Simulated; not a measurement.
`S[CH2][GaH2]` + H₂S → `[SH][GaH2]` + CH₃SH at 700 K and 1 bar (ligand exchange at a Ga–C bond).

Isolated molecules relaxed with PBE0-D4/def2-TZVP; ΔE leaves out vibrations. CCSD(T)/CBS is the MP2 limit (def2-TZVPP, def2-QZVPP) plus CCSD(T) − MP2 in def2-TZVPP, frozen cores. This one scheme is used for every species. For Ga outer-core shells are correlated without core-valence functions, which leaves a few kJ/mol of doubt a bond. Scalar relativity is left out up to krypton. Each species was taken in one conformer, which may not be the lowest. Close contacts that the SMILES don't draw, and that count in the energies: Ga···S 2.62 Å in `S[CH2][GaH2]`.

```csv
species,CCSD(T)/CBS energy (Eh),H − E (kJ/mol),S (J/(mol·K))
`S[CH2][GaH2]`,-2362.75499,192.2,403.8
H₂S,-398.97279,64.8,236.9
`[SH][GaH2]`,-2323.53734,103.2,340.5
CH₃SH,-438.22835,160.2,309.0
```

H − E and S are ideal-gas, rigid-rotor, harmonic terms from PBE0-D4/def2-TZVP, for one conformer and one mirror image of each species. 1 Eh = 2625.50 kJ/mol, R = 8.31446 J/(mol·K).

**Question.** By hand: ΔE, ΔH, ΔS and ΔG.

**Answer.** ΔE = (-2323.53734) + (-438.22835) − (-2362.75499) − (-398.97279) = -0.03791 Eh = -99.5 kJ/mol. Δ(H − E) = 103.2 + 160.2 − 192.2 − 64.8 = 6.4, so ΔH = -93.1 kJ/mol. ΔS = 340.5 + 309.0 − 403.8 − 236.9 = 8.8 J/(mol·K). ΔG = -93.1 − 700 × (8.8)/1000 = -99.3 kJ/mol.

**Question.** By hand: the equilibrium constant, and the temperature at which ΔG would vanish if ΔH and ΔS stayed fixed.

**Answer.** log₁₀ K = −ΔG/(RT ln 10) = 7.4. ΔH and −TΔS have one sign here, so there is no such temperature.

The number of gas molecules stays the same, so ΔS is small and ΔH decides. A doubt of 5 kJ/mol in ΔE shifts log₁₀ K by 0.4 here. Other conformers and mirror images would add mixing entropy, several J/(mol·K) or more a flexible species. These are equilibria of isolated gas molecules and say nothing of rates. Largest T1 diagnostic: 0.013 (customary marks: 0.02 for closed shells, 0.045 for open ones).

ΔS is within the doubt of such terms, so its sign, and with it that verdict, could turn.

Wall times of runs on species here (3 to 8 atoms): PBE0-D4/def2-TZVPP single point (4 runs), 0.25 to 3.3 s each on 2 to 4 threads; PBE0-D4/def2-TZVP relaxation (4 runs), 0.6 to 24 s each on 2 to 4 threads; CCSD(T)/def2-TZVPP single point (4 runs), 0.3 to 63 s each on 2 to 4 threads; CCSD(T)/def2-QZVPP single point (2 runs), 8 to 14 s each on 2 to 4 threads; MP2/def2-QZVPP single point (2 runs), 6.5 to 20 s each on 2 threads; PBE0-D4/def2-TZVP vibrational analysis (4 runs), 2.9 to 93 s each on 2 to 4 threads. They ran on Arm Neoverse V2 or Intel Xeon 6975P-C (where recorded). Some hosts were shared, and the program was a development build.
